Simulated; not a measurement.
Results of a calculation; reference values are marked as such.
Lr IV, configuration [Rn] 5f14. Code: a radial shooting solver on a logarithmic mesh with Libxc functionals. Model: Dirac Kohn-Sham, PBEsol, spin-unpolarised, spherical densities, point nucleus.

Spin-orbit splittings of the eigenvalues, e(l+1/2) - e(l-1/2), with zeta = 2 splitting/(2l+1) and mean radii in bohr:

shell	occ.	splitting (eV)	zeta (eV)	<r> j=l-1/2	<r> j=l+1/2
2p	6	6843	4562	0.03731	0.04919
3p	6	1623	1082	0.1149	0.1361
3d	10	303.4	121.3	0.1165	0.1225
4p	6	446.5	297.7	0.2620	0.3019
4d	10	77.56	31.02	0.2948	0.3060
4f	14	21.92	6.264	0.2873	0.2926
5p	6	118.9	79.25	0.5497	0.6331
5d	10	17.33	6.932	0.6870	0.7150
5f	14	2.669	0.7626	0.9694	1.001
6p	6	18.83	12.56	1.295	1.558

The run behind this took 0.3 s of wall time on one thread (processor not recorded).
